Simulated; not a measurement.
An input meant for the cluster SeS₂ (charge 0, singlet).

```yaml
crystal:
  periodic: [false, false, false]
  atoms:
    - {symbol: S, position_ang: [0.069800, 1.680525, 0.184788]}
    - {symbol: S, position_ang: [0.462910, -0.077892, -0.467415]}
    - {symbol: Se, position_ang: [-0.609758, -1.579160, 0.179459]}
basis:
  gaussian: {orbitals: def2-mTZVPP, fitting: {mean_field: cc-pVTZ-jkfit}}
hamiltonian: {xc: {name: SPW92}}
scf: {lower_state_search: full}
relax: {f_tol: 0.0001, max_steps: 1}
output: {forces: true}
```

```sh
$ dft run in.yaml --threads 4 --pin off --events-out ev --progress --plain --max-ram 3916MiB
```

It prints (some lines left out):

```
Functional definition: SPW92
449 factors; integrals over basis functions are off by at most 1.5e-1 eV
mean field evaluation 1: about -86852.2146 eV, gradient 2.0e1 eV
mean field evaluation 2: about -86852.2136 eV, gradient 2.0e1 eV
mean field evaluation 4: about -86850.2306 eV, gradient 2.6e1 eV
mean field evaluation 8: about -86853.1488 eV, gradient 1.8e-1 eV
mean field evaluation 16: about -86853.1489 eV, gradient 4.3e-5 eV
mean field evaluation 32: about -86852.3754 eV, gradient 1.4e1 eV
mean field -86853.14890619 eV, -3191.7943511239 hartree, gradient 4.3e-5 eV, S^2 0.000000; 4 other end points of the search recorded, 0 dependent functions left out
reference -86853.14893236 eV, -3191.7943520853 hartree; 33, 33 occupied and 57, 57 virtual orbitals, 449 factors
relax step   1: F+E_penalty+E_count = -86853.14890619 eV  Δ(F+E_penalty+E_count) = +0.000e0 eV  max|allowed force component| = 2.860e0 eV/Å  Δτ_max = 0.0000 Å  (121 SCF iters, accepted)
Error: geometry relaxation did not converge after 1 steps: max|allowed force component| = 2.86e0 eV/Å (threshold 1.0e-4). Raise `relax.max_steps` over both its present limit and 1, loosen `relax.f_tol`, or start from a geometry closer to equilibrium. Where this run's directory can be resumed (`checkpoint.write`), a resume goes on for up to `relax.max_steps` more
```

(1) What is wrong with this run?

Answers

(1) The relaxation is allowed too few steps for its threshold. The SCF steps converged, but the relaxation ran out of steps.

The calculation behind this (3 atoms in its input) lasted 0.75 s of wall time on 4 threads of Arm Neoverse V1. The host was shared, and the program was a development build.
